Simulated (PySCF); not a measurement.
Method: PBE-D3(BJ)/def2-TZVP // TPSSh-D3(BJ)/def2-TZVP (PySCF). Gas-phase values, no solvent. One relaxed conformer stands for a flexible species; it need not be the lowest. Delta-SCF ions had no search for a lower state. 

Reference species (SMILES): `[SiH3]CC[SiH3]` (Si–C–C–Si torsion 180°) (neutral, multiplicity 1).

| Item | Value |
|---|---|
| LUMO | -0.42 eV |
| HOMO | -6.83 eV |
| vertical ionisation energy (Delta-SCF) | 9.62 eV |
| HOMO–LUMO gap | 6.41 eV |

Changed species: `[SiH]([SiH3])(C)C`.

Task: What does the change do to the LUMO, HOMO, vertical ionisation energy (Delta-SCF) and HOMO–LUMO gap?

Result: the LUMO hardly moves; the HOMO increases by 0.20 eV, to -6.63 eV; the vertical ionisation energy (Delta-SCF) falls by 0.17 eV, to 9.45 eV; the HOMO–LUMO gap drops by 0.19 eV, to 6.22 eV.
